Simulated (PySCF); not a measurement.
# Unknown compound

The spectra below were simulated for a compound C3H16Si4.

¹H NMR (500 MHz, computed): δ 3.54 (s, 9H), 1.20 (m, 1H), 1.17 (m, 6H).

¹³C{¹H} NMR (computed): δ 25.3, 20.3.

No solvent, fast rotation and ring inversion assumed for equivalent nuclei, non-relativistic, one computed conformer. GFN2-xTB structure; GIAO PBE0/pcSseg-1 shieldings; PySCF 2.14.

References, each an isolated molecule treated in the same way: ¹H and ¹³C vs TMS.

Deduce the structure.

## Answers


- The formula gives 0 degrees of unsaturation.
- 2 carbon signals for 3 carbons: some carbons are equivalent by symmetry or fast rotation.
- Carbon types of the structure: 1 × CH, 2 × CH3, leaving 9 H on heteroatoms.
- δC 25.3: methyl carbon; saturated and bonded to C and H only.
- δC 20.3: sp3 CH bonded to Si.
- δH 3.54: hydrogen on a silicon bonded to Si.
- δH 1.20: hydrogen on an sp3 CH bonded to Si.
- δH 1.17: hydrogen on a methyl carbon.

These data were computed for `CC(C)[Si]([SiH3])([SiH3])[SiH3]`.

This is the structure that produced the data.

Shifts are as computed. Against solution values, carbons near 30 ppm lie about +3 ppm off and those near 130 ppm about +5 ppm. Of 1211 compounds with measured shifts, 218 miss one by over three times the rms of a fit or turn the order of signals round; such compounds aren't used in these exercises. Multiplicities follow the n + 1 count of equivalent neighbours, as no J values were calculated; m marks all less simple cases, F and P coupling included.

Cost: the PBE0/pcSseg-1 NMR shielding run behind this (23 atoms in its input) took 46 s on one thread of Arm Neoverse V2, with a peak memory of 0.96 GiB. The host was shared, so the time is rough.
